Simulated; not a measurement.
Cu(pzH)F (C3H4CuFN2). Charge 0, multiplicity 1. Geometry PBE-D4/def2-SVP, basis def2-TZVP.

```csv
atom,x (Å),y (Å),z (Å)
Cu1,0.118,-0.963,2.317
N2,-0.023,-0.273,0.605
C3,-1.055,-0.295,-0.267
C4,-0.707,0.364,-1.466
C5,0.605,0.793,-1.278
N6,0.971,0.391,-0.031
H7,-1.993,-0.784,0.017
H8,-1.329,0.509,-2.355
H9,1.295,1.344,-1.926
H10,1.860,0.528,0.451
F11,0.258,-1.613,3.935
```

| run | HOMO (eV) | LUMO (eV) |
| --- | --- | --- |
| A | -4.88 | -1.96 |
| B | -4.99 | -2.05 |
| C | -8.84 | 0.93 |
| D | -5.93 | -1.57 |
| E | -6.34 | -1.19 |
| F | -5.13 | -1.93 |

HSE06 is defined as in plane-wave codes, on full-range PBE exchange.

**Question.** The runs used HSE06, PBE, PBE0, r2SCAN, revPBE, ωB97M-V. Estimate which is which.

**Answer.** A revPBE (0 % exact exchange); B PBE (0 % exact exchange); C ωB97M-V (range-separated); D HSE06 (range-separated); E PBE0 (25 % exact exchange); F r2SCAN (0 % exact exchange). Exact exchange lowers occupied and raises empty levels; among semilocal functionals meta-GGAs tend to open the gap a little, and such runs are hard to tell apart. The gap grows from 2.93 eV (revPBE) to 9.78 eV (ωB97M-V).

Timing: 6 timed runs behind this (inputs of 11 atoms) took 4.1 to 15 s of wall time each (median 6 s), on 4 threads of Intel Xeon at 2.7 GHz. For example: PBE-D4/def2-TZVP single point, 4.1 s; wB97M-V/def2-TZVP single point, 15 s. This isn't a like-for-like benchmark. The hosts were shared, so the times are rough. The program was a development build.
